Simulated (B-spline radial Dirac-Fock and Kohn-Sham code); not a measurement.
# Photoabsorption cross section of No²⁺ by shell

System: the No²⁺ ion, [Rn] 5f14.

The run's input, task.json:

```json
{"items": [{
  "Z": 102,
  "q": 2,
  "cfg": [[1, 0, 2], [2, 0, 2], [2, 1, 6], [3, 0, 2], [3, 1, 6], [3, 2, 10], [4, 0, 2], [4, 1, 6], [4, 2, 10], [4, 3, 14], [5, 0, 2], [5, 1, 6], [5, 2, 10], [5, 3, 14], [6, 0, 2], [6, 1, 6]],
  "A": 259,
  "rrms": 5.8989,
  "do": ["binding", "quiet", "photo"],
  "hv": [29.3, 38.7, 52.9, 56.4, 88.8, 215.0, 286.0, 538.0, 685.0, 775.0, 792.0, 1130.0, 1150.0, 2030.0, 4810.0, 6900.0, 9640.0, 10100.0, 13000.0, 18100.0, 26000.0, 33700.0, 84400.0, 98500.0]
}]}
```

Run with: `python xray_run.py task.json out`

Model: a relativistic central-field model (Hartree-Slater potential of the initial state, Latter tail, multipole expansion of the photon field, Dirac-Fock thresholds). Program: a radial B-spline solver.

Computed thresholds (eV): K 149220.1, L1 29250.9, L2 28276.1, L3 21870.3, M1 7704.0, M2 7258.6, M3 5731.8, M4 5050.4, M5 4764.8, N1 2123.0, N2 1914.9, N3 1493.4, N4 1168.6, N5 1094.6, N6 665.5, N7 645.2, O1 513.8, O2 425.6, O3 316.9, O4 187.0, O5 170.8, O6 26.14, O7 23.88, P1 88.08, P2 59.55, P3 41.97.

```
photon energy (eV)  total (b)  K (%)  L (%)  M (%)  N (%)  O (%)  P (%)
              29.3  5.495e+06      –      –      –      –  100.0      –
              38.7  8.776e+06      –      –      –      –  100.0      –
              52.9  1.649e+07      –      –      –      –   86.9   13.1
              56.4  1.749e+07      –      –      –      –   89.9   10.1
              88.8  2.422e+07      –      –      –      –   94.2    5.8
               215  2.373e+06      –      –      –      –   92.2    7.8
               286     618600      –      –      –      –   82.3   17.7
               538  1.004e+06      –      –      –      –   95.8    4.2
               685  1.028e+06      –      –      –   17.3   79.7    3.0
               775  3.760e+06      –      –      –   79.9   19.4    0.7
               792  4.111e+06      –      –      –   82.1   17.3    0.6
              1130  2.960e+06      –      –      –   84.4   15.1    0.5
              1150  2.871e+06      –      –      –   84.3   15.2    0.5
              2030  1.085e+06      –      –      –   84.5   14.9    0.6
              4810     355200      –      –   55.9   36.1    7.5    0.5
              6900     231300      –      –   71.5   23.0    5.1    0.4
              9640     110900      –      –   74.0   20.8    4.8    0.4
             10100      98680      –      –   74.0   20.8    4.8    0.4
             13000      52270      –      –   73.8   20.7    5.0    0.5
             18100      22550      –      –   73.7   20.6    5.1    0.6
             26000      19980      –   55.6   32.7    9.1    2.3    0.3
             33700      16990      –   73.4   19.6    5.5    1.4    0.2
             84400       1587      –   74.5   18.6    5.2    1.4    0.2
             98500       1056      –   74.6   18.6    5.2    1.4    0.2
```

Run: 7.2 s of CPU time on 1 thread of Neoverse-V1 (shared host), peak memory 0.50 GiB.
